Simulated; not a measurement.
Reactions of H3IOSi, SMILES `O[SiH2]I`.

Program: an electronic-structure code. Geometries: PBE0-D4/def2-TZVP. ΔE: electronic, gas phase. CCSD(T)/CBS is the MP2 limit (def2-TZVPP, def2-QZVPP) plus CCSD(T) − MP2 in def2-TZVPP, frozen cores. This one scheme is used for every species. Double bonds are as drawn, so ΔE can hold a change between cis and trans. DFT in def2-TZVPP. B3LYP here is the variant with VWN-RPA as its local correlation; programs differ in this. def2 core potentials past Kr. For Br, I, In outer-core shells are correlated without core-valence functions, which leaves a few kJ/mol of doubt a bond. Scalar relativity is left out up to krypton. One conformer a species, not always the lowest.

```csv
reaction,CCSD(T)/CBS(def2) (eV)
`O[SiH2]I` + `CO[Si](C)(O)F` → `C[SiH](O)I` + `C[Si](O)(O)F`,-1.16
`O[SiH2]I` + `N/C=C/C=O` → `N/C=C\[SiH2]I` + `O=CO`,?
`O[SiH2]I` + `C=C(F)[SiH2]N` → `C=C(F)[SiH2]O` + `N[SiH2]I`,-0.02
`O[SiH2]I` + `[OH][In]([F])[CH2]F` → `O[SiH](I)CF` + `[OH][InH][F]`,?
`O[SiH2]I` + `OC(O)F` → `O[SiH2]OC(O)F` + HI,-0.20
`O[SiH2]I` + `C#CBBC` → `CB[SiH](O)I` + `BC#C`,0.01
`O[SiH2]I` + `FC(F)Br` → `O[SiH2]C(F)Br` + `FI`,2.15
```

Problem. Fill in the missing values. (Best estimate.)

Solution. The calculation gave: `O[SiH2]I` + `N/C=C/C=O` → `N/C=C\[SiH2]I` + `O=CO`: +0.69 eV; `O[SiH2]I` + `[OH][In]([F])[CH2]F` → `O[SiH](I)CF` + `[OH][InH][F]`: -0.24 eV.

Largest T1 diagnostic: 0.017, for `[OH][InH][F]`.

Wall-clock times of runs on species here: CCSD(T)/def2-TZVPP single point (22 runs), 0.8 s to 9.9 min each. They ran on 2 to 4 threads of various AMD EPYC, Arm Neoverse and Intel Xeon processors (where recorded), plus one NVIDIA H100 GPU for 3 of the runs. Some shared hosts and GPUs; development build.
